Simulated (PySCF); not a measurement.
Species: C4H6GaNO2.
Numbering: `[H]/[N:1]=[CH:2]/[Ga@@H-:3]1[O:4][CH:5]=[CH:6][CH:7]=[O+:8]1` (hydrogens: H9 on N1; H10 on C2; H11 on Ga3; H12 on C5; H13 on C6; H14 on C7)

Structure used (PBE0-D3(BJ)/def2-SVP), in Å, numbered top down from 1:
```xyz
14
C4H6GaNO2 angstrom
N      1.976    0.074    1.191
C      2.264   -0.425    0.054
Ga     0.728   -0.625   -1.188
O     -0.156    1.115   -1.152
C     -1.137    1.406   -0.409
C     -1.856    0.537    0.414
C     -1.574   -0.828    0.504
O     -0.660   -1.459   -0.100
H      2.809    0.152    1.790
H      3.304   -0.721   -0.205
H      0.650   -1.200   -2.636
H     -1.454    2.465   -0.439
H     -2.684    0.938    0.999
H     -2.218   -1.443    1.159
```

Level: PBE0/pcSseg-1 in PySCF, non-relativistic, on one gas-phase PBE0-D3(BJ)/def2-SVP geometry that isn't relaxed in the solvent. The solvent is an IEF-PCM continuum (van der Waals radii × 1.2). Only the electrostatic response of the medium enters. Spin–orbit coupling is left out although an atom past zinc is present.

```csv
run,E − E(gas) (kcal/mol),HOMO (eV),HOMO–LUMO gap (eV),dipole (D)
gas,0.00,-6.62,4.66,1.36
P,-7.66,-6.73,4.80,1.56
Q,-2.85,-6.64,4.73,1.48
```

Task: The runs were made in acetonitrile and cyclohexane. Which run belongs to which solvent?

Result: P = acetonitrile, Q = cyclohexane. The dielectric constants are 2.017 (cyclohexane), 35.69 (acetonitrile), and the energy falls further as ε rises. In this model the ground state sees the solvent through ε alone.

Task: How constant is the ratio of the lowering to (ε − 1)/(2ε + 1)?

Result: 
```tsv
solvent	(ε − 1)/(2ε + 1)	E − E(gas) (kcal/mol)	ratio (kcal/mol)	polarisation term (kcal/mol)
cyclohexane	0.202	-2.85	-14.1	-3.01
acetonitrile	0.479	-7.66	-16.0	-8.88
```

The ratio changes by +13.3 % in size from cyclohexane to acetonitrile. The polarisation term is half the interaction of the solute with the induced surface charges.

Time: 95 s wall; peak memory 1.0 GiB. Hardware: Intel Xeon at 2.50 GHz, one thread, no GPU (shared host). This is the whole shielding run at PBE0/pcSseg-1 in acetonitrile, SCF included.
